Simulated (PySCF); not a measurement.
ammonium with 1 NH3 (H7N2), SMILES N.[NH4+] (of its parts, which are bonded in the computed structure), charge +1, multiplicity 1.

Geometry: PBE0-D3(BJ)/def2-TZVP. The geometry has at least one imaginary mode, so it is a saddle point at that level.

Level of theory: TDA-ωB97X/def2-SVPD (PySCF).

Vertical excitations; the highest root listed may be one member of a degenerate set. Isolated molecule, no solvent. State labels are in the subgroup C2.

```tsv
state	symmetry	energy (eV)	λ (nm)	f	main pairs
S1	B	9.26	134	0.119	HOMO→LUMO 97 %
S2	A	10.59	117	0.000	HOMO→LUMO+1 94 %
S3	B	11.65	106	0.000	HOMO→LUMO+2 (degenerate set)
S4	A	11.65	106	0.000	HOMO→LUMO+3 (degenerate set)
S5	A	11.97	104	0.027	HOMO→LUMO+5 (degenerate set)
S6	B	11.97	104	0.027	HOMO→LUMO+4 (degenerate set)
S7	B	12.19	102	0.004	HOMO→LUMO+7 (degenerate set)
S8	A	12.19	102	0.004	HOMO→LUMO+8 (degenerate set)
S9	B	12.70	98	0.584	HOMO→LUMO+6 95 %
S10	A	13.56	91	0.025	HOMO→LUMO+10 93 %
T1	B	8.90	139	0	HOMO→LUMO 96 %
T2	A	10.16	122	0	HOMO→LUMO+1 92 %
T3	B	11.48	108	0	HOMO→LUMO+2 (degenerate set)
T4	A	11.48	108	0	HOMO→LUMO+3 (degenerate set)
```
Triplets are in the Tamm–Dancoff approximation.
